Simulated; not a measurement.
Computed order of ionisation of livermorium. At each step one electron was removed from each of the four highest sub-shells of the ion before, moves of one valence electron (up to charge 6) and the configuration listed by NIST were tried, and the lowest configuration was kept. All-electron calculation, Dirac Kohn-Sham, relativistic LDA (MacDonald-Vosko exchange, VWN5 correlation), spin-unpolarised, spherical densities, finite nucleus; Fermi nuclear charge, rms radius of each element as measured or else 0.836 A^(1/3) + 0.57 fm. Program: a radial shooting solver on a logarithmic mesh with Libxc functionals. Sub-shells are occupied by j as written (lower j first in brackets).

species             lowest configuration found  margin to the next tried (eV)  IE (eV)
Lv28+                  [Hg] 5f(5/2: 6, 7/2: 2)                         10.886   793.43
Lv29+                  [Hg] 5f(5/2: 6, 7/2: 1)                         11.133   832.04
Lv30+                  [Hg] 5f(5/2: 6, 7/2: 0)                         11.383   880.87
Lv31+    [Xe] 4f14 5d10 5f(5/2: 6, 7/2: 0) 6s1                          1.938   911.56
Lv32+        [Xe] 4f14 5d10 5f(5/2: 6, 7/2: 0)                          5.566   951.71
Lv33+        [Xe] 4f14 5d10 5f(5/2: 5, 7/2: 0)                         215.20   992.62
Lv34+        [Xe] 4f14 5d10 5f(5/2: 4, 7/2: 0)                         215.86   1034.0
Lv35+        [Xe] 4f14 5d10 5f(5/2: 3, 7/2: 0)                         216.48   1076.0
Lv36+        [Xe] 4f14 5d10 5f(5/2: 2, 7/2: 0)                         217.05   1118.4
Lv37+        [Xe] 4f14 5d10 5f(5/2: 1, 7/2: 0)                         217.59   1161.4
Lv38+                           [Xe] 4f14 5d10                         218.07   1423.3
Lv39+             [Xe] 4f14 5d(3/2: 4, 5/2: 5)                         47.975   1468.1

Spin polarisation and multiplet splitting are left out, so open shells lie too high by an amount that depends on their filling.

Timing: 13 timed runs behind this needed 0.19 to 0.23 s of wall time each (median 0.22 s), on one thread (processor not recorded).
